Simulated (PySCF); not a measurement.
CH5FOSi, singlet, at a GFN2-xTB geometry; DF-MP2/cc-pVDZ (PySCF).

This input is right and runs as meant.

PySCF was given this input:
```python
from pyscf import gto, scf, mp

mol = gto.M(
    atom='''
Si    0.13646255   -0.19920830    0.28491332
C     1.34040274    0.70438131   -0.85933678
O    -0.77538189   -1.31273429   -0.45175775
F    -0.86736644    0.93034814    0.86423853
H     0.69967693   -0.90219834    1.41522491
H     2.00218829    0.01012581   -1.36839396
H     1.96162429    1.40069433   -0.30453314
H     0.81511623    1.27730932   -1.62100285
H    -1.42214489   -1.09456160   -1.11814543
''',
    basis='cc-pvdz',
    verbose=4,
)

mf = scf.RHF(mol)
mf = mf.density_fit(auxbasis='def2-universal-jkfit')
mf.kernel()

pt = mp.MP2(mf, frozen=8)
pt.kernel()
print('E(MP2) = %.10f' % pt.e_tot)
```

It converges to -504.75064 Eh.

Edit:
```diff
-pt = mp.MP2(mf, frozen=8)
+pt = mp.MP2(mf)
 pt.kernel()
```

Q: Predict the outcome of the edited job.

A: frozen was left out, so core electrons are correlated in a valence basis. The run ends without an error, but with the wrong result: -504.76655 Eh against -504.75064 Eh for the correct input (-9.98 kcal/mol). Signs: MP2 correlation energy -0.6319 Eh in place of -0.6160 Eh.

Edit:
```diff
-pt = mp.MP2(mf, frozen=8)
+pt = mp.MP2(mf)
 pt.kernel()
+pt.frozen = 8
 print('E(MP2) = %.10f' % pt.e_tot)
```

Q: What does the program do after this edit?

A: frozen was set behind kernel(). The run ends without an error, but with the wrong result: -504.76655 Eh against -504.75064 Eh for the correct input (-9.98 kcal/mol). Signs: MP2 correlation energy -0.6319 Eh in place of -0.6160 Eh.

Edit:
```diff
-pt = mp.MP2(mf, frozen=8)
-pt.kernel()
+pt = mp.MP2(mf)
+pt.kernel(8)
 print('E(MP2) = %.10f' % pt.e_tot)
```

Q: What does the program do after this edit?

A: The core count was passed to kernel() in place of the constructor. The run ends without an error, but with the wrong result: -504.76655 Eh against -504.75064 Eh for the correct input (-9.98 kcal/mol). Signs: MP2 correlation energy -0.6319 Eh in place of -0.6160 Eh.

Edit:
```diff
-pt = mp.MP2(mf, frozen=8)
+pt = mf.MP2(frozen=8)
 pt.kernel()
```

Q: What happens when this is run?

A: frozen was passed through mf.MP2(...) on a density-fitted mean field. The run ends without an error, but with the wrong result: -504.76655 Eh against -504.75064 Eh for the correct input (-9.98 kcal/mol). Signs: MP2 correlation energy -0.6319 Eh in place of -0.6160 Eh.
